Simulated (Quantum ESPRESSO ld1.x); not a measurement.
The numbers below are computed, except where a source is named.
Species: Np+. Configuration: [Rn] 5f4 6d1 7s0.5 7p0.5 (fractional occupations, a model configuration).

Code: ld1.x of Quantum ESPRESSO 7.5. Model: Dirac Kohn-Sham, relativistic LDA (MacDonald-Vosko exchange, VWN5 correlation), spin-unpolarised, spherical densities, point nucleus; open shells are shared between the two j in proportion to 2j + 1.

Energy parts (eV):
total: -783530
kinetic: 962795
electron-nucleus: -2026704
Hartree: 291328
exchange-correlation: -10949

Orbitals (lengths in bohr, moments of r in powers of bohr; <r^-3> diverges for s and p1/2):
| orbital | occ. | eigenvalue (eV) | <r^2> | <r> | <r^-3> | small-component weight |
|---|---|---|---|---|---|---|
| 1s1/2 | 2 | -118005 | 0.0002559 | 0.01349 | - | 1.30e-01 |
| 2s1/2 | 2 | -22155.3 | 0.003763 | 0.05582 | - | 3.07e-02 |
| 2p1/2 | 2 | -21372.7 | 0.002590 | 0.04517 | - | 3.08e-02 |
| 2p3/2 | 4 | -17395.0 | 0.003752 | 0.05548 | 36350 | 2.59e-02 |
| 3s1/2 | 2 | -5622.60 | 0.02433 | 0.1453 | - | 1.06e-02 |
| 3p1/2 | 2 | -5267.43 | 0.02183 | 0.1364 | - | 1.05e-02 |
| 3p3/2 | 4 | -4346.96 | 0.02792 | 0.1550 | 9063 | 9.08e-03 |
| 3d3/2 | 4 | -3788.92 | 0.02089 | 0.1334 | 1620 | 8.99e-03 |
| 3d5/2 | 6 | -3602.15 | 0.02251 | 0.1389 | 1241 | 8.63e-03 |
| 4s1/2 | 2 | -1447.35 | 0.1125 | 0.3155 | - | 3.85e-03 |
| 4p1/2 | 2 | -1286.84 | 0.1121 | 0.3136 | - | 3.75e-03 |
| 4p3/2 | 4 | -1045.09 | 0.1394 | 0.3503 | 2406 | 3.19e-03 |
| 4d3/2 | 4 | -790.354 | 0.1381 | 0.3462 | 404.6 | 2.99e-03 |
| 4d5/2 | 6 | -745.796 | 0.1468 | 0.3572 | 301.4 | 2.86e-03 |
| 4f5/2 | 6 | -409.152 | 0.1393 | 0.3450 | 75.10 | 2.52e-03 |
| 4f7/2 | 8 | -397.375 | 0.1435 | 0.3504 | 70.20 | 2.47e-03 |
| 5s1/2 | 2 | -329.733 | 0.4793 | 0.6546 | - | 1.26e-03 |
| 5p1/2 | 2 | -266.746 | 0.5196 | 0.6801 | - | 1.16e-03 |
| 5p3/2 | 4 | -208.316 | 0.6473 | 0.7593 | 579.1 | 9.68e-04 |
| 5d3/2 | 4 | -116.239 | 0.8152 | 0.8471 | 80.80 | 7.74e-04 |
| 5d5/2 | 6 | -107.503 | 0.8701 | 0.8751 | 59.28 | 7.31e-04 |
| 5f5/2 | 1.71429 | -11.8466 | 2.330 | 1.372 | 6.624 | 3.31e-04 |
| 5f7/2 | 2.28571 | -10.8672 | 2.492 | 1.415 | 5.995 | 3.15e-04 |
| 6s1/2 | 2 | -56.5222 | 2.321 | 1.441 | - | 3.07e-04 |
| 6p1/2 | 2 | -38.1660 | 2.913 | 1.610 | - | 2.45e-04 |
| 6p3/2 | 4 | -28.5655 | 3.851 | 1.849 | 90.81 | 1.86e-04 |
| 6d3/2 | 0.4 | -9.0477 | 9.126 | 2.802 | 6.077 | 7.79e-05 |
| 6d5/2 | 0.6 | -8.4123 | 10.07 | 2.943 | 4.232 | 7.00e-05 |
| 7s1/2 | 0.5 | -10.1043 | 15.04 | 3.667 | - | 4.71e-05 |
| 7p1/2 | 0.166667 | -6.6892 | 22.40 | 4.470 | - | 3.11e-05 |
| 7p3/2 | 0.333333 | -5.6539 | 28.52 | 5.051 | 10.19 | 2.51e-05 |

The highest occupied level is 7p3/2 at -5.654 eV. Summed over all electrons, <r^2> = 83.96 bohr^2, which gives a Langevin (diamagnetic) susceptibility term of -66.5 x 10^-6 cm^3/mol.

Cost: the calculation behind this needed 2.2 s of wall time on one thread (processor not recorded).
